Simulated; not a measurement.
# Interaction energy ladder

The pair of C2H4 (SMILES C=C, atoms 1–6) and SiH3F (SMILES [SiH3]F, atoms 7–11), both closed shells, in one local arrangement (a lower one may exist), relaxed at PBE0-D4/def2-TZVP:

| atom | x (Å) | y (Å) | z (Å) |
| --- | --- | --- | --- |
| C1 | 0.8567 | 0.2700 | -1.6256 |
| C2 | -0.4517 | 0.0711 | -1.6446 |
| H3 | 1.2802 | 1.2650 | -1.5397 |
| H4 | 1.5591 | -0.5536 | -1.6964 |
| H5 | -0.8767 | -0.9232 | -1.7278 |
| H6 | -1.1554 | 0.8927 | -1.5704 |
| Si7 | -0.2027 | -0.2021 | 1.9688 |
| F8 | -1.6623 | -0.2515 | 1.3122 |
| H9 | 0.4197 | 1.1055 | 1.6609 |
| H10 | 0.6061 | -1.3182 | 1.4282 |
| H11 | -0.3731 | -0.3560 | 3.4345 |

Basis: def2-TZVPPD, with def2-QZVPPD for the basis limit; cores frozen in the correlated methods. B3LYP uses VWN-RPA correlation. Extrapolation: Hartree–Fock as exp(−7.88 √X), correlation as X^−2.97. Interaction energies count from these two fragments, frozen as in the pair, with the counterpoise correction; negative means bound.

What is the interaction energy by CCSD(T) at an estimated basis limit (MP2 extrapolated from triple and quadruple zeta, plus CCSD(T) − MP2 in triple zeta)? (Judge from chemistry; the value comes from the calculation.)

The calculation gives: -6.6 kJ/mol. Hartree–Fock alone gives 2.4 kJ/mol at the basis limit, so without correlation the pair would not bind at this distance. It counts from the two fragments frozen as in the pair.

The same quantity by other methods in triple zeta, and each one's difference from that estimate:
| method | E_int (kJ/mol) | difference |
| --- | --- | --- |
| PBE-D4 | -8.1 | -1.5 |
| revPBE-D4 | -7.5 | -0.9 |
| BLYP-D4 | -6.9 | -0.4 |
| r2SCAN-D4 | -7.7 | -1.1 |
| B97M-V | -7.1 | -0.5 |
| PBE0-D4 | -7.8 | -1.3 |
| B3LYP-D4 | -7.5 | -0.9 |
| HSE06-D4 | -7.7 | -1.2 |
| wB97X-V | -7.1 | -0.5 |
| wB97M-V | -7.2 | -0.7 |
| B2PLYP | -1.6 | 4.9 |
| HF | 2.4 | 9.0 |
| MP2 | -5.8 | 0.7 |
| CCSD | -4.4 | 2.2 |
| CCSD(T) | -5.6 | 1.0 |
Differences are method less estimate.

Which atoms make the shortest contact between the fragments?

H6 and F8, 3.14 Å apart.

Basis-set superposition shift (counterpoise-corrected less uncorrected): CCSD(T) 2.2; MP2 2.2; HF 0.4; PBE0-D4 0.4; wB97M-V 0.5 kJ/mol.

No T1 diagnostic of these runs exceeds 0.012.

For scale, one of the runs: CCSD(T)/def2-TZVPPD, 281 basis functions, launched by `dft run in.yaml --threads 4 --pin off --events-out ev --progress --plain --max-ram 9574MiB`. Time: 3 min of wall clock on 4 CPU threads of an Arm Neoverse V1; the host was shared. Peak host memory: 8 GiB.
